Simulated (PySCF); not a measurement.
[Zr(NH2)2(OCH3)2], neutral singlet in the gas phase. 

Cartesian coordinates (Å):
```xyz
17

Zr    -0.0798     0.3606     0.4844
N      1.3991    -0.5636    -0.6139
H      1.9666    -0.1160    -1.3435
H      1.6551    -1.5573    -0.5850
N      0.6735     2.1917     1.0550
H      1.5881     2.3479     1.4956
H      0.1825     3.0925     1.0262
O     -0.4393    -0.8630     1.9574
C     -0.7318    -1.4561     3.1821
H     -0.0757    -2.3386     3.3643
H     -1.7879    -1.8113     3.2211
H     -0.5826    -0.7476     4.0301
O     -1.6854     0.7838    -0.5353
C     -2.7140     0.8000    -1.4734
H     -3.5678     0.1583    -1.1537
H     -2.3710     0.4343    -2.4695
H     -3.1079     1.8331    -1.6135
```
Charge 0, spin multiplicity 1.

All levels are single points at this geometry (PBE-D3(BJ)/def2-SVP); Pople sets use spherical d functions. Orbital energies aren't observables, and empty levels follow the basis.

```tsv
level	HOMO (eV)	LUMO (eV)	gap (eV)	dipole (D)	vertical IE, Delta-SCF (eV)
B3LYP-D3(BJ)/def2-TZVP in PySCF	-6.41	-0.35	6.06	0.07	–
PBE-D3(BJ)/def2-TZVP in PySCF	-5.28	-0.93	4.35	0.06	–
TPSSh-D3(BJ)/def2-TZVP in PySCF	-5.86	-0.45	5.42	0.11	–
B3LYP/6-31G* (LANL2DZ on Zr) in PySCF	-6.07	-0.22	5.85	0.05	8.06
BP86/6-31G* (LANL2DZ on Zr) in PySCF	-5.03	-0.95	4.08	0.04	–
M06-2X/6-31G* (LANL2DZ on Zr) in PySCF	-7.77	0.65	8.41	0.12	–
PBE/6-31G* (LANL2DZ on Zr) in PySCF	-4.93	-0.85	4.08	0.05	–
SVWN5/6-31G* (LANL2DZ on Zr) in PySCF	-5.06	-0.97	4.09	0.05	7.78
HF/6-31G* (LANL2DZ on Zr) in PySCF	-9.84	2.04	11.87	0.03	–
```
